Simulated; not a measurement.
Consider the substitution at a C–O bond: `C[O][Ge]([CH3])([OH])[Cl]` + `OC1(O)BC1` → `COC1(O)BC1` + `[CH3][Ge]([OH])([OH])[Cl]`.

Program: an electronic-structure code. Geometries: PBE0-D4/def2-TZVP. ΔE: electronic, gas phase. CBS: MP2 limit from def2 TZ/QZ plus the TZ coupled-cluster correction, frozen cores. For Ge outer-core shells are correlated without core-valence functions, which leaves a few kJ/mol of doubt a bond. Scalar relativity is left out up to krypton. Each species was taken in one conformer, which may not be the lowest.

```tsv
level	ΔE (kJ/mol)
HF/def2-TZVPP	-9.8
MP2/def2-QZVPP	-11.9
```

Task: What does CCSD(T)/CBS give? (Best estimate.)

Result: the program gave: -10.9 kJ/mol. The listed levels differ from it by 1.1, -1.0 kJ/mol.

Largest T1 diagnostic among the species: 0.013.

CCSD(T)/CBS has its own doubt, a few kJ/mol and more with outer-core shells, so smaller differences from it don't rank the levels.

Wall-clock times of runs on species here: CCSD(T)/def2-TZVPP single point (4 runs), 9 s to 6.8 min each. They ran on 2 to 4 threads of various AMD EPYC and Arm Neoverse processors (where recorded), plus one NVIDIA H100 GPU for one of the runs. Some shared hosts and GPUs; development build.
